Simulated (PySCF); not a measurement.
## Computed vibrations of Er(CH3)3

Er(CH3)3 (singlet in the valence; each metal's 4f electrons, 11 of them, lie in its core potential, out of spins and levels). PySCF 2.14.0, RKS PBE0, Er lcecp-1-SVP with ECP57, C def2-SVP, H def2-SVP; non-relativistic Hamiltonian with scalar-relativistic core potentials where named; density fitting; no spin-orbit coupling. Central differences of gradients.

```xyz
13

Er    0.0000    0.0000    0.0000
C     2.3659   -0.0072    0.0000
H     2.8007    0.5126   -0.8777
H     2.8007    0.5126    0.8777
H     2.8093   -1.0221    0.0000
C    -1.1767    2.0525    0.0000
H    -1.8443    2.1692   -0.8777
H    -1.8443    2.1692    0.8777
H    -0.5195    2.9440    0.0000
C    -1.1892   -2.0453    0.0000
H    -0.9564   -2.6818   -0.8777
H    -0.9564   -2.6818    0.8777
H    -2.2898   -1.9219    0.0000
```

Run from Python with OMP_NUM_THREADS=2. Where DIIS fails, smearing, a level shift and second-order steps follow.
It took 95 s on 2 threads of Arm Neoverse V1, with other jobs on the host.

Task: What are the harmonic wavenumbers and infrared intensities?

Result: Modes are labelled in C3h; negative numbers are unstable modes, those under 60 cm⁻¹ near the noise; a finer grid moves soft modes by up to 10 cm⁻¹.
```csv
cm⁻¹,km/mol,symmetry
-79,–,a''
-69,–,e''
-69,–,e''
-54,–,a''
95,0.6,e'
95,0.6,e'
346,0.0,a'
351,0.0,e''
351,0.0,e''
368,165.1,a''
396,40.1,e'
396,40.1,e'
429,0.0,a'
496,95.6,e'
496,95.6,e'
1154,28.5,e'
1154,28.5,e'
1156,0.0,a'
1405,3.9,e'
1405,3.9,e'
1405,0.0,a'
1407,1.6,a''
1409,0.0,e''
1409,0.0,e''
2992,9.7,e'
2992,9.7,e'
2994,0.0,a'
3076,0.0,e''
3076,0.0,e''
3076,64.4,a''
3089,0.0,a'
3090,28.9,e'
3090,28.9,e'
```

Task: Is this a minimum?

Result: No: 4 unstable; the lowest moves the atoms so:
```
Er   0.00  0.00  0.02
C    0.00  0.00 -0.08
H   -0.01  0.28  0.08
H    0.01 -0.28  0.08
H    0.00  0.00 -0.40
C    0.00  0.00 -0.08
H   -0.24 -0.15  0.08
H    0.24  0.15  0.08
H    0.00  0.00 -0.40
C    0.00  0.00 -0.08
H    0.25 -0.13  0.08
H   -0.25  0.13  0.08
H    0.00  0.00 -0.40
```

An lcecp potential fixes the number of 4f electrons, so in runs with it no electron can move into or out of that shell.
